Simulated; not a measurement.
Compare A (`CBC(C)=S`) with its isomer B (`CB(C)C=S`).

Computed with an electronic-structure code on PBE0-D4/def2-TZVP structures; ΔE is electronic, products minus reactants. CCSD(T)/CBS is the MP2 limit (def2-TZVPP, def2-QZVPP) plus CCSD(T) − MP2 in def2-TZVPP, frozen cores. Functionals use def2-TZVPP. B3LYP here is the variant with VWN-RPA as its local correlation; programs differ in this. One conformer a species, not always the lowest. Close contacts that the SMILES don't draw, and that count in the energies: S···B 2.24 Å in `CBC(C)=S`.

(1) Which is lower in electronic energy at CCSD(T)/CBS, and by how much? (Estimate.)

(2) Give E(B) − E(A) in kcal/mol with B2PLYP, B3LYP-D4, B3LYP, CCSD(T)/def2-TZVPP, HF/def2-TZVPP, PBE-D4, r2SCAN-D4. (Estimate.)

Largest T1 diagnostic: 0.018.

Results:

(1) Computed: B, by 4.4 kcal/mol.

(2) The calculation gave: B2PLYP -3.7, B3LYP-D4 -3.8, B3LYP -4.0, CCSD(T)/def2-TZVPP -4.4, HF/def2-TZVPP -7.9, PBE-D4 -0.8, r2SCAN-D4 -2.1. None reverses the order clearly.

In def2-TZVPP, CCSD(T) changes the Hartree–Fock value by +3.5 kcal/mol (the triples alone add +1.1 kcal/mol) and MP2 changes it by +4.8 kcal/mol. From PBE to PBE0 (25 % exact exchange), in def2-TZVPP and without D4, E(B) − E(A) moves by −1.1 kcal/mol.

Wall times of runs on species here (12 atoms): PBE-D4/def2-TZVPP single point (2 runs), 2.8 s each; r2SCAN-D4/def2-TZVPP single point (2 runs), 4.8 to 4.9 s each; MP2/def2-QZVPP single point (2 runs), 26 to 29 s each; CCSD(T)/def2-TZVPP single point (2 runs), 2.4 to 2.8 min each. They ran on 4 threads of Arm Neoverse V1. The hosts were shared, and the program was a development build.
